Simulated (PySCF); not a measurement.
The PySCF input:
```python
from pyscf import gto, scf, mcscf
import numpy

mol = gto.M(
    atom='''
B    -0.00000000   -0.00000000   -0.72915907
O     0.00000000    0.00000000    1.40363121
''',
    basis='def2-svp',
    spin=1,
    verbose=4,
)

mf = scf.ROHF(mol)
mf.kernel()
mc = mcscf.CASSCF(mf, 6, 5)
mc.kernel()
occ = numpy.linalg.eigvalsh(mc.fcisolver.make_rdm1(mc.ci, mc.ncas, mc.nelecas))[::-1]
ss = mc.fcisolver.spin_square(mc.ci, mc.ncas, mc.nelecas)[0]
print('natural occupations', occ.round(4), ' <S^2>', round(ss, 4))
```

What is the computed SCF-reference Mulliken (on the basis functions themselves) charges in atom order (CASSCF(5,6)/def2-SVP (PySCF))?

B1 0.59, O2 -0.59

What is the computed SCF-reference dipole moment (CASSCF(5,6)/def2-SVP)?

4.84 D

What nuclear repulsion energy does CASSCF(5,6)/def2-SVP give?

9.9246 Eh

What total energy does CASSCF(5,6)/def2-SVP give?

-99.3004 Eh

What is the computed number of basis functions (CASSCF(5,6)/def2-SVP)?

28

These values belong to the state on which the SCF converged, which isn't shown to be the lowest.
